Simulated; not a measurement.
# Nudged elastic band run: H2C18S

Input file:

```yaml
crystal:
  lattice:
    - [7.398, 0.0, 0.0]
    - [-3.699, 6.406856, 0.0]
    - [0.0, 0.0, 13.0]
  atoms:
    - { symbol: C, position: [-7.41e-06, 0.00063177, 0.06402428] }
    - { symbol: C, position: [0.22020815, 0.11075579, 0.06458115] }
    - { symbol: C, position: [-0.00072816, 0.3317537, 0.06333351] }
    - { symbol: C, position: [0.22093717, 0.44257712, 0.0639487] }
    - { symbol: C, position: [-0.00227057, 0.66576286, 0.06433736] }
    - { symbol: C, position: [0.22248875, 0.77815546, 0.06448225] }
    - { symbol: C, position: [0.33258036, -0.00168184, 0.06473917] }
    - { symbol: C, position: [0.55434124, 0.10926489, 0.06451968] }
    - { symbol: C, position: [0.33106516, 0.3325334, 0.06449423] }
    - { symbol: C, position: [0.55586562, 0.444872, 0.06463125] }
    - { symbol: C, position: [0.33334685, 0.66731215, 0.06435519] }
    - { symbol: C, position: [0.55350249, 0.77735773, 0.06437921] }
    - { symbol: C, position: [0.66442875, -0.00087436, 0.06405018] }
    - { symbol: C, position: [0.88921853, 0.11159165, 0.06327581] }
    - { symbol: C, position: [0.66678558, 0.33407117, 0.06441258] }
    - { symbol: C, position: [0.88691916, 0.44409635, 0.06396143] }
    - { symbol: C, position: [0.66592676, 0.66501326, 0.06443713] }
    - { symbol: C, position: [0.8876358, 0.77582299, 0.06435024] }
    - { symbol: S, position: [0.94790214, 0.21681161, 0.34362489] }
    - { symbol: H, position: [0.77832475, 0.12399555, 0.28174348] }
    - { symbol: H, position: [1.05988817, 0.17025585, 0.27754948] }
basis:
  ecutwfc: 420.0
kpoints:
  mp_grid: { grid: [2, 2, 1] }
hamiltonian:
  xc: pbe
  dispersion: d3bj
scf:
  occupations: { method: gaussian, width: 0.05 }
  lower_state_search: "off"
neb:
  images: 5
  f_tol: 0.05
  initial_path: idpp
  max_iterations: 47
  final_atoms:
    - { symbol: C, position: [-0.00558648, -0.01437131, 0.06363825] }
    - { symbol: C, position: [0.21460907, 0.09468393, 0.07007231] }
    - { symbol: C, position: [-0.00622226, 0.31924324, 0.10072021] }
    - { symbol: C, position: [0.22155332, 0.43323719, 0.07512587] }
    - { symbol: C, position: [-0.00557114, 0.6537538, 0.06373407] }
    - { symbol: C, position: [0.2147896, 0.7648409, 0.06986532] }
    - { symbol: C, position: [0.3218491, -0.01674497, 0.07530471] }
    - { symbol: C, position: [0.55063462, 0.09744505, 0.0986435] }
    - { symbol: C, position: [0.3293189, 0.32211421, 0.06913608] }
    - { symbol: C, position: [0.549939, 0.43153394, 0.06244276] }
    - { symbol: C, position: [0.32945064, 0.6522227, 0.06883569] }
    - { symbol: C, position: [0.54987906, 0.76332104, 0.06190981] }
    - { symbol: C, position: [0.66493442, -0.01436949, 0.06977838] }
    - { symbol: C, position: [0.87956035, 0.09349656, 0.07153637] }
    - { symbol: C, position: [0.6649725, 0.32422916, 0.07079113] }
    - { symbol: C, position: [0.87953264, 0.43126482, 0.0715571] }
    - { symbol: C, position: [0.66122907, 0.65299322, 0.05877093] }
    - { symbol: C, position: [0.88318098, 0.76406117, 0.05964939] }
    - { symbol: S, position: [0.98256602, 0.32281369, 0.25204671] }
    - { symbol: H, position: [0.56027896, 0.1005139, 0.1847539] }
    - { symbol: H, position: [1.06216477, 0.19450576, 0.2647645] }
  order_check: true
```

Run as:

```bash
$ dft run input.yaml --threads 1 --pin off --max-ram 3072MiB --backend cpu --events-out ev --progress --plain --runs-dir out
```

Output, in part (warnings, iteration lines):

```
NEB end point (image 0): max|allowed force component| = 2.133e-2 eV/Å (the criterion of neb.relax_end_points is 1.000e-2)
NEB end point (image 6): max|allowed force component| = 2.049e-2 eV/Å (the criterion of neb.relax_end_points is 1.000e-2)
NEB iter   1: max|band force component| = 2.674e0 eV/Å  barrier→ = 3.3206 eV  barrier← = 1.3604 eV  Δτ_max = 0.2000 Å  (60 SCF iters)
NEB iter   2: max|band force component| = 2.378e0 eV/Å  barrier→ = 2.5706 eV  barrier← = 0.6104 eV  Δτ_max = 0.2000 Å  (44 SCF iters)
NEB iter   3: max|band force component| = 1.891e0 eV/Å  barrier→ = 2.2107 eV  barrier← = 0.2505 eV  Δτ_max = 0.1019 Å  (45 SCF iters)
NEB iter   4: max|band force component| = 6.846e-1 eV/Å  barrier→ = 2.1419 eV  barrier← = 0.1817 eV  Δτ_max = 0.2000 Å  (42 SCF iters)
NEB iter   5: max|band force component| = 5.204e-1 eV/Å  barrier→ = 2.1018 eV  barrier← = 0.1415 eV  CI = image 5  Δτ_max = 0.1968 Å  (41 SCF iters)
NEB iter   6: max|band force component| = 1.336e0 eV/Å  barrier→ = 2.2823 eV  barrier← = 0.3221 eV  CI = image 5  Δτ_max = 0.1001 Å  (42 SCF iters)
NEB iter   7: max|band force component| = 9.289e-1 eV/Å  barrier→ = 2.2723 eV  barrier← = 0.3121 eV  CI = image 5  Δτ_max = 0.1000 Å  (40 SCF iters)
NEB iter   8: max|band force component| = 4.740e-1 eV/Å  barrier→ = 2.2480 eV  barrier← = 0.2878 eV  CI = image 5  Δτ_max = 0.2000 Å  (36 SCF iters)
NEB iter   9: max|band force component| = 2.045e-1 eV/Å  barrier→ = 2.2166 eV  barrier← = 0.2564 eV  CI = image 5  Δτ_max = 0.0866 Å  (39 SCF iters)
NEB iter  10: max|band force component| = 1.677e-1 eV/Å  barrier→ = 2.2098 eV  barrier← = 0.2496 eV  CI = image 5  Δτ_max = 0.0527 Å  (36 SCF iters)
NEB iter  11: max|band force component| = 8.011e-2 eV/Å  barrier→ = 2.2075 eV  barrier← = 0.2473 eV  CI = image 5  Δτ_max = 0.0644 Å  (33 SCF iters)
NEB iter  12: max|band force component| = 4.300e-2 eV/Å  barrier→ = 2.2057 eV  barrier← = 0.2455 eV  CI = image 5  CI's point: of a kind that is not told: the force calls were inconclusive, a negative curvature could not be distinguished from the path's own, the only one lies far off the path, or fixed occupations may fill a level only in part  Δτ_max = 0.0000 Å  (570 SCF iters)
```

It converged. By the program's own check the climbing image is of a kind that is not told: the force calls were inconclusive, a negative curvature could not be distinguished from the path's own, the only one lies far off the path, or fixed occupations may fill a level only in part (lowest curvatures found: -0.93 and 0.23 eV/Å²). Limits of this set-up: slab without dipole correction.

Final band (atoms are numbered from 1 in the order of the input):

```tsv
image	path coordinate (Å)	energy (eV)	S19–H20 (Å)	C3–S19 (Å)	C8–H20 (Å)
0	0.00	0.00	1.35	3.72	3.25
1	0.65	0.00	1.35	3.71	3.01
2	1.30	0.00	1.35	3.74	2.80
3	1.96	0.09	1.36	3.32	2.37
4	2.61	1.13	1.58	2.80	1.80
5	3.26	2.21	2.34	2.58	1.18
6	4.36	1.96	2.84	1.97	1.12
```

The run took 17 min on 1 thread of Arm Neoverse V1 (shared host), peak memory 1.1 GiB.
